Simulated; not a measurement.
Level of theory: B3LYP-D3(BJ)/def2-TZVP. In this run the bonds changed from the drawn structure C=C1C=[SiH]1. No frequencies were computed at this level; a stability line speaks of the orbitals, not of the geometry.

Input:
```yaml
crystal:
  periodic: [false, false, false]
  atoms:
    - { symbol: C, position_ang: [-1.404189, -0.129058, 0.076979] }
    - { symbol: C, position_ang: [-0.100043, 0.065677, -0.044471] }
    - { symbol: C, position_ang: [0.802954, 0.582481, 0.871603] }
    - { symbol: Si, position_ang: [1.196427, -0.149922, -1.118194] }
    - { symbol: H, position_ang: [-1.92605, 0.140143, 0.991287] }
    - { symbol: H, position_ang: [-1.996043, -0.567251, -0.720242] }
    - { symbol: H, position_ang: [1.450061, 1.44514, 0.813677] }
    - { symbol: H, position_ang: [1.976882, -1.387211, -0.870639] }
basis:
  gaussian: { orbitals: def2-tzvp }
hamiltonian:
  xc: b3lyp
  dispersion: d3bj
relax:
  max_steps: 150
```

Output:

```
[...]
reference -11050.22724628 eV, -406.0883611877 hartree; 18, 18 occupied and 136, 136 virtual orbitals, 977 factors
relax step   5: F+E_penalty+E_count = -11050.55283296 eV  Δ(F+E_penalty+E_count) = -1.297e-1 eV  max|allowed force component| = 1.066e0 eV/Å  Δτ_max = 0.1950 Å  (38 SCF iters, accepted)
these checks for a lower state are left out or cut short: starts, cluster_reference, orbital_swaps, neighbouring_geometries, increment
977 factors; their error is unknown
mean field -11050.27789181 eV, -406.0902223765 hartree, gradient 1.9e-5 eV, S^2 0.000000; 0 other end points of the search recorded, 0 dependent functions left out
reference -11050.27814058 eV, -406.0902315187 hartree; 18, 18 occupied and 136, 136 virtual orbitals, 977 factors
relax step   6: F+E_penalty+E_count = -11050.60223070 eV  Δ(F+E_penalty+E_count) = -4.940e-2 eV  max|allowed force component| = 1.277e0 eV/Å  Δτ_max = 0.1097 Å  (37 SCF iters, accepted)
these checks for a lower state are left out or cut short: starts, cluster_reference, orbital_swaps, neighbouring_geometries, increment
977 factors; their error is unknown
mean field -11050.40560169 eV, -406.0949156281 hartree, gradient 2.1e-5 eV, S^2 0.000000; 0 other end points of the search recorded, 0 dependent functions left out
reference -11050.40585083 eV, -406.0949247840 hartree; 18, 18 occupied and 136, 136 virtual orbitals, 977 factors
relax step   7: F+E_penalty+E_count = -11050.72688563 eV  Δ(F+E_penalty+E_count) = -1.247e-1 eV  max|allowed force component| = 8.947e-1 eV/Å  Δτ_max = 0.2000 Å  (37 SCF iters, accepted)
these checks for a lower state are left out or cut short: starts, cluster_reference, orbital_swaps, neighbouring_geometries, increment
977 factors; their error is unknown
mean field -11050.46677987 eV, -406.0971638847 hartree, gradient 1.6e-5 eV, S^2 0.000000; 0 other end points of the search recorded, 0 dependent functions left out
reference -11050.46703022 eV, -406.0971730848 hartree; 18, 18 occupied and 136, 136 virtual orbitals, 977 factors
relax step   8: F+E_penalty+E_count = -11050.79161526 eV  Δ(F+E_penalty+E_count) = -6.473e-2 eV  max|allowed force component| = 1.245e0 eV/Å  Δτ_max = 0.1618 Å  (37 SCF iters, accepted)
these checks for a lower state are left out or cut short: starts, cluster_reference, orbital_swaps, neighbouring_geometries, increment
977 factors; their error is unknown
mean field evaluation 96: about -11050.5421 eV, gradient 6.3e-3 eV
mean field -11050.54210732 eV, -406.0999321177 hartree, gradient 2.6e-5 eV, S^2 0.000000; 0 other end points of the search recorded, 0 dependent functions left out
reference -11050.54235959 eV, -406.0999413883 hartree; 18, 18 occupied and 136, 136 virtual orbitals, 977 factors
relax step   9: F+E_penalty+E_count = -11050.86744692 eV  Δ(F+E_penalty+E_count) = -7.583e-2 eV  max|allowed force component| = 8.168e-1 eV/Å  Δτ_max = 0.1057 Å  (32 SCF iters, accepted)
these checks for a lower state are left out or cut short: starts, cluster_reference, orbital_swaps, neighbouring_geometries, increment
977 factors; their error is unknown
mean field -11050.67796704 eV, -406.1049248701 hartree, gradient 1.9e-5 eV, S^2 0.000000; 0 other end points of the search recorded, 0 dependent functions left out
reference -11050.67821878 eV, -406.1049341216 hartree; 18, 18 occupied and 136, 136 virtual orbitals, 977 factors
relax step  10: F+E_penalty+E_count = -11051.00525837 eV  Δ(F+E_penalty+E_count) = -1.378e-1 eV  max|allowed force component| = 1.190e0 eV/Å  Δτ_max = 0.1964 Å  (38 SCF iters, accepted)
these checks for a lower state are left out or cut short: starts, cluster_reference, orbital_swaps, neighbouring_geometries, increment
977 factors; their error is unknown
mean field -11050.91845656 eV, -406.1137626971 hartree, gradient 2.2e-5 eV, S^2 0.000000; 0 other end points of the search recorded, 0 dependent functions left out
reference -11050.91870925 eV, -406.1137719833 hartree; 18, 18 occupied and 136, 136 virtual orbitals, 977 factors
relax step  11: F+E_penalty+E_count = -11051.24780366 eV  Δ(F+E_penalty+E_count) = -2.425e-1 eV  max|allowed force component| = 1.472e0 eV/Å  Δτ_max = 0.1953 Å  (38 SCF iters, accepted)
these checks for a lower state are left out or cut short: starts, cluster_reference, orbital_swaps, neighbouring_geometries, increment
977 factors; their error is unknown
mean field -11051.33381737 eV, -406.1290269253 hartree, gradient 2.2e-5 eV, S^2 0.000000; 0 other end points of the search recorded, 0 dependent functions left out
reference -11051.33406709 eV, -406.1290361022 hartree; 18, 18 occupied and 136, 136 virtual orbitals, 977 factors
relax step  12: F+E_penalty+E_count = -11051.66510000 eV  Δ(F+E_penalty+E_count) = -4.173e-1 eV  max|allowed force component| = 1.811e0 eV/Å  Δτ_max = 0.1964 Å  (37 SCF iters, accepted)
these checks for a lower state are left out or cut short: starts, cluster_reference, orbital_swaps, neighbouring_geometries, increment
977 factors; their error is unknown
mean field evaluation 128: about -11051.8834 eV, gradient 6.7e-3 eV
mean field -11051.88344590 eV, -406.1492254013 hartree, gradient 2.1e-5 eV, S^2 0.000000; 0 other end points of the search recorded, 0 dependent functions left out
reference -11051.88369360 eV, -406.1492345041 hartree; 18, 18 occupied and 136, 136 virtual orbitals, 977 factors
relax step  13: F+E_penalty+E_count = -11052.21693028 eV  Δ(F+E_penalty+E_count) = -5.518e-1 eV  max|allowed force component| = 1.856e0 eV/Å  Δτ_max = 0.1954 Å  (37 SCF iters, accepted)
these checks for a lower state are left out or cut short: starts, cluster_reference, orbital_swaps, neighbouring_geometries, increment
977 factors; their error is unknown
mean field -11052.28257187 eV, -406.1638930099 hartree, gradient 1.7e-5 eV, S^2 0.000000; 0 other end points of the search recorded, 0 dependent functions left out
reference -11052.28281441 eV, -406.1639019233 hartree; 18, 18 occupied and 136, 136 virtual orbitals, 977 factors
relax step  14: F+E_penalty+E_count = -11052.61761355 eV  Δ(F+E_penalty+E_count) = -4.007e-1 eV  max|allowed force component| = 1.063e0 eV/Å  Δτ_max = 0.1950 Å  (39 SCF iters, accepted)
these checks for a lower state are left out or cut short: starts, cluster_reference, orbital_swaps, neighbouring_geometries, increment
977 factors; their error is unknown
mean field -11052.40230620 eV, -406.1682931656 hartree, gradient 1.3e-5 eV, S^2 0.000000; 0 other end points of the search recorded, 0 dependent functions left out
reference -11052.40254516 eV, -406.1683019471 hartree; 18, 18 occupied and 136, 136 virtual orbitals, 977 factors
relax step  15: F+E_penalty+E_count = -11052.72320627 eV  Δ(F+E_penalty+E_count) = -1.056e-1 eV  max|allowed force component| = 1.751e0 eV/Å  Δτ_max = 0.1996 Å  (39 SCF iters, accepted)
these checks for a lower state are left out or cut short: starts, cluster_reference, orbital_swaps, neighbouring_geometries, increment
977 factors; their error is unknown
mean field -11052.52450197 eV, -406.1727837773 hartree, gradient 1.2e-5 eV, S^2 0.000000; 0 other end points of the search recorded, 0 dependent functions left out
reference -11052.52474075 eV, -406.1727925523 hartree; 18, 18 occupied and 136, 136 virtual orbitals, 977 factors
relax step  16: F+E_penalty+E_count = -11052.83686734 eV  Δ(F+E_penalty+E_count) = -1.137e-1 eV  max|allowed force component| = 7.766e-1 eV/Å  Δτ_max = 0.1943 Å  (33 SCF iters, accepted)
these checks for a lower state are left out or cut short: starts, cluster_reference, orbital_swaps, neighbouring_geometries, increment
977 factors; their error is unknown
mean field evaluation 160: about -11052.5519 eV, gradient 1.3e-5 eV
mean field -11052.55187200 eV, -406.1737896071 hartree, gradient 1.3e-5 eV, S^2 0.000000; 0 other end points of the search recorded, 0 dependent functions left out
reference -11052.55210938 eV, -406.1737983306 hartree; 18, 18 occupied and 136, 136 virtual orbitals, 977 factors
relax step  17: F+E_penalty+E_count = -11052.85851235 eV  Δ(F+E_penalty+E_count) = -2.165e-2 eV  max|allowed force component| = 7.017e-1 eV/Å  Δτ_max = 0.1016 Å  (32 SCF iters, accepted)
these checks for a lower state are left out or cut short: starts, cluster_reference, orbital_swaps, neighbouring_geometries, increment
977 factors; their error is unknown
mean field -11052.56812165 eV, -406.1743867708 hartree, gradient 1.8e-5 eV, S^2 0.000000; 0 other end points of the search recorded, 0 dependent functions left out
reference -11052.56835943 eV, -406.1743955090 hartree; 18, 18 occupied and 136, 136 virtual orbitals, 977 factors
relax step  18: F+E_penalty+E_count = -11052.87509239 eV  Δ(F+E_penalty+E_count) = -1.658e-2 eV  max|allowed force component| = 1.683e-1 eV/Å  Δτ_max = 0.0616 Å  (33 SCF iters, accepted)
these checks for a lower state are left out or cut short: starts, cluster_reference, orbital_swaps, neighbouring_geometries, increment
977 factors; their error is unknown
mean field -11052.57521093 eV, -406.1746472970 hartree, gradient 1.7e-5 eV, S^2 0.000000; 0 other end points of the search recorded, 0 dependent functions left out
reference -11052.57544879 eV, -406.1746560384 hartree; 18, 18 occupied and 136, 136 virtual orbitals, 977 factors
relax step  19: F+E_penalty+E_count = -11052.88159666 eV  Δ(F+E_penalty+E_count) = -6.504e-3 eV  max|allowed force component| = 2.069e-1 eV/Å  Δτ_max = 0.0264 Å  (33 SCF iters, accepted)
these checks for a lower state are left out or cut short: starts, cluster_reference, orbital_swaps, neighbouring_geometries, increment
977 factors; their error is unknown
mean field -11052.57657950 eV, -406.1746975913 hartree, gradient 1.6e-5 eV, S^2 0.000000; 0 other end points of the search recorded, 0 dependent functions left out
reference -11052.57681745 eV, -406.1747063357 hartree; 18, 18 occupied and 136, 136 virtual orbitals, 977 factors
relax step  20: F+E_penalty+E_count = -11052.88276796 eV  Δ(F+E_penalty+E_count) = -1.171e-3 eV  max|allowed force component| = 8.218e-2 eV/Å  Δτ_max = 0.0109 Å  (34 SCF iters, accepted)
these checks for a lower state are left out or cut short: starts, cluster_reference, orbital_swaps, neighbouring_geometries, increment
977 factors; their error is unknown
mean field -11052.57674220 eV, -406.1747035701 hartree, gradient 1.5e-5 eV, S^2 0.000000; 0 other end points of the search recorded, 0 dependent functions left out
reference -11052.57698022 eV, -406.1747123172 hartree; 18, 18 occupied and 136, 136 virtual orbitals, 977 factors
relax step  21: F+E_penalty+E_count = -11052.88294277 eV  Δ(F+E_penalty+E_count) = -1.748e-4 eV  max|allowed force component| = 2.072e-2 eV/Å  Δτ_max = 0.0037 Å  (35 SCF iters, accepted)
these checks for a lower state are left out or cut short: starts, cluster_reference, orbital_swaps, neighbouring_geometries, increment
977 factors; their error is unknown
mean field evaluation 192: about -11052.5766 eV, gradient 1.7e-4 eV
mean field -11052.57660232 eV, -406.1746984299 hartree, gradient 1.6e-5 eV, S^2 0.000000; 0 other end points of the search recorded, 0 dependent functions left out
reference -11052.57684037 eV, -406.1747071780 hartree; 18, 18 occupied and 136, 136 virtual orbitals, 977 factors
relax step  22: F+E_penalty+E_count = -11052.88283299 eV  Δ(F+E_penalty+E_count) = +1.098e-4 eV  max|allowed force component| = 4.716e-2 eV/Å  Δτ_max = 0.0074 Å  (34 SCF iters, rejected (line search))
these checks for a lower state are left out or cut short: starts, cluster_reference, orbital_swaps, neighbouring_geometries, increment
977 factors; their error is unknown
mean field -11052.57680453 eV, -406.1747058607 hartree, gradient 1.6e-5 eV, S^2 0.000000; 0 other end points of the search recorded, 0 dependent functions left out
reference -11052.57704254 eV, -406.1747146077 hartree; 18, 18 occupied and 136, 136 virtual orbitals, 977 factors
relax step  23: F+E_penalty+E_count = -11052.88296465 eV  Δ(F+E_penalty+E_count) = -2.188e-5 eV  max|allowed force component| = 1.706e-2 eV/Å  Δτ_max = 0.0037 Å  (35 SCF iters, accepted)
these checks for a lower state are left out or cut short: starts, cluster_reference, orbital_swaps, neighbouring_geometries, increment
977 factors; their error is unknown
mean field -11052.57684853 eV, -406.1747074777 hartree, gradient 1.5e-5 eV, S^2 0.000000; 0 other end points of the search recorded, 0 dependent functions left out
reference -11052.57708656 eV, -406.1747162254 hartree; 18, 18 occupied and 136, 136 virtual orbitals, 977 factors
relax step  24: F+E_penalty+E_count = -11052.88300567 eV  Δ(F+E_penalty+E_count) = -4.102e-5 eV  max|allowed force component| = 5.516e-3 eV/Å  Δτ_max = 0.0043 Å  (35 SCF iters, accepted)
977 factors; their error is unknown
mean field evaluation 224: about -11052.5579 eV, gradient 1.1e-1 eV
mean field -11052.57684853 eV, -406.1747074777 hartree, gradient 1.6e-5 eV, S^2 0.000000; 1 other end points of the search recorded, 0 dependent functions left out
reference -11052.57708656 eV, -406.1747162254 hartree; 18, 18 occupied and 136, 136 virtual orbitals, 977 factors
Total energy: -11052.88324371 eV, -406.1859672930 hartree
Atom 0 at    -1.126539    -0.173248    -0.104504 Å, force     0.005516    -0.003169     0.004406 eV/Å
Atom 1 at    -0.113520     0.094664     0.815769 Å, force    -0.002065    -0.001189    -0.004685 eV/Å
Atom 2 at     1.053045     0.581520     0.796039 Å, force     0.001594     0.001615    -0.001379 eV/Å
Atom 3 at     0.602652     0.323207    -1.172136 Å, force    -0.003257     0.004556     0.002775 eV/Å
Atom 4 at    -1.914565     0.565425    -0.197754 Å, force     0.000265     0.002452    -0.002331 eV/Å
Atom 5 at    -1.447031    -1.200412    -0.244889 Å, force    -0.001113    -0.000752    -0.000291 eV/Å
Atom 6 at     1.861097     0.926071     1.408827 Å, force    -0.000446    -0.000500     0.000971 eV/Å
Atom 7 at     1.084859    -1.117229    -1.301351 Å, force    -0.000494    -0.003013     0.000534 eV/Å
Dipole moment:    -0.125532     0.001016     0.235719 e Å
```

Cost: roughly 70 core-seconds.
